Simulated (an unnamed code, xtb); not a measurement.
One start, two levels: Ge2H10Si2 (intended: SMILES [SiH3][GeH]([SiH3])[GeH3]), bond Si1-Ge2 stretched by 0.9 A.

```xyz
14

Si    -2.3947     0.7931     1.2427
Ge    -0.0673    -0.6813    -0.4074
Si     1.6339    -1.2689     1.0430
Ge     0.7925     0.8155    -2.0632
H     -2.9183    -0.1204     2.2690
H     -3.4753     1.1786     0.3233
H     -1.8441     1.9944     1.8874
H     -0.6339    -1.9509    -1.0925
H      1.1067    -2.1805     2.0690
H      2.7074    -1.9352     0.2911
H      2.1619    -0.0564     1.6858
H      1.3551     2.0790    -1.3639
H     -0.3484     1.2213    -3.0305
H      1.9245     0.1114    -2.8537
```
Charge 0, spin multiplicity 1.

With GFN2-xTB as run in xtb the first stationary point (minimum) lies 32.5 kcal/mol below the start; the intended bonds are there; point group Cs.

Task: What does B3LYP (VWN5)/def2-TZVP, restricted (unnamed code) give from the same start?

Result: The same connectivity: the first stationary point (minimum) lies 31.6 kcal/mol below the start; the intended bonds are there; point group Cs.
Distances (Å): Si1–Ge2 2.400, Si1–H5 1.484, Si1–H6 1.483, Si1–H7 1.483, Ge2–Si3 2.400, Ge2–Ge4 2.453, Ge2–H8 1.548, Si3–H9 1.484, Si3–H10 1.483, Si3–H11 1.483, Ge4–H12 1.541, Ge4–H13 1.541, Ge4–H14 1.541; angles (°): Ge2–Si1–H5 110.5, Ge2–Si1–H6 110.4, Ge2–Si1–H7 109.8, H5–Si1–H6 108.8, H5–Si1–H7 108.7, H6–Si1–H7 108.7, Si1–Ge2–Si3 112.0, Si1–Ge2–Ge4 110.8, Si1–Ge2–H8 108.0, Si3–Ge2–Ge4 110.9, Si3–Ge2–H8 108.0, Ge4–Ge2–H8 107.1, Ge2–Si3–H9 110.5, Ge2–Si3–H10 110.3 (the first ones only).  Bonds are judged by distance (1.2 times the sum of covalent radii, 1.32 for bridging hydrogen, 1.5 where pieces are held stiffly; atoms across a flat four-ring of two O, N, S or halogen bridges, and doubly bridged s-block atoms, are not joined).
